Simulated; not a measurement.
## One elementary step

Start structure (CH₇BClN, closed shell), relaxed at PBE0-D4/def2-TZVP:

```
11
angstrom
B -0.9591 -0.9198 0.1886
Cl 0.0811 -2.3198 -0.4533
H -1.6815 -0.4650 -0.6632
H -1.5079 -1.2186 1.2199
H 0.7755 -0.1606 1.2048
N 0.0928 0.2473 0.5697
C 0.7844 0.8663 -0.5743
H -0.4148 0.9537 1.0961
H 0.0352 1.3165 -1.2230
H 1.4977 1.6215 -0.2422
H 1.2965 0.0784 -1.1228
```

The step: BH₂Cl ([BH2][Cl]) + CH₅N ([CH3][NH2]) → CH₆BN ([BH2][NH][CH3]) + HCl; bonds formed: Cl2–H5; dative contacts that become bonds: B1–N6; bonds broken: B1–Cl2, H5–N6. Basis: def2-TZVPP and def2-QZVPP; cores frozen in the correlated methods. Extrapolation: Hartree–Fock as exp(−7.88 √X), correlation as X^−2.97. Energies below are by CCSD(T) at an estimated basis limit (MP2 extrapolated from triple and quadruple zeta, plus CCSD(T) − MP2 in triple zeta).

Problem. What are the electronic barrier and the energy of the step, from the start structure to the end structure? (To be estimated.)

Solution. Computed: Barrier 142.1 kJ/mol; step energy 70.6 kJ/mol (uphill); reverse barrier, their difference, 71.5 kJ/mol. Barrier and step energy count from the start structure, the reverse barrier from the end structure.

The saddle point: One imaginary mode of 1014i cm⁻¹.
```json
{"pair": "B1–N6", "start (Å)": "1.62", "saddle (Å)": "1.48", "end (Å)": "1.39"}
{"pair": "Cl2–H5", "start (Å)": "2.81", "saddle (Å)": "1.53", "end (Å)": "1.29"}
{"pair": "B1–Cl2", "start (Å)": "1.86", "saddle (Å)": "2.56", "end (Å)": "3.82"}
{"pair": "H5–N6", "start (Å)": "1.02", "saddle (Å)": "1.32", "end (Å)": "2.12"}
```

Zero-point energy (harmonic, PBE0-D4): ZPE is 243.3 kJ/mol at the start and 221.5 kJ/mol at the saddle, so the barrier goes from 142.1 to 120.4 kJ/mol.

First-order rate constant out of the start structure at 298 K by transition-state theory, with harmonic vibrational free energies alone and no tunnelling: ΔA‡ = 119.6 kJ/mol, so k = (kB T/h) exp(−ΔA‡/kB T) ≈ 10^-8 s⁻¹ (an order of magnitude at best: rotation, the number of equivalent paths and anharmonicity are left out).

The T1 diagnostic stays at or below 0.012.

The step is the kind of exchange with an N–H group that builds nitride films in atomic layer and chemical vapour deposition.

Labels in which every atom is bracketed show which atoms are joined, not bond orders.

For scale, one of the runs: CCSD(T)/def2-TZVPP, 233 basis functions, launched by `dft run in.yaml --threads 4 --pin off --events-out ev --progress --plain --max-ram 9574MiB`. Time: 92 s of wall clock on 4 CPU threads of an Arm Neoverse V1; the host was shared. Peak host memory: 4.2 GiB.
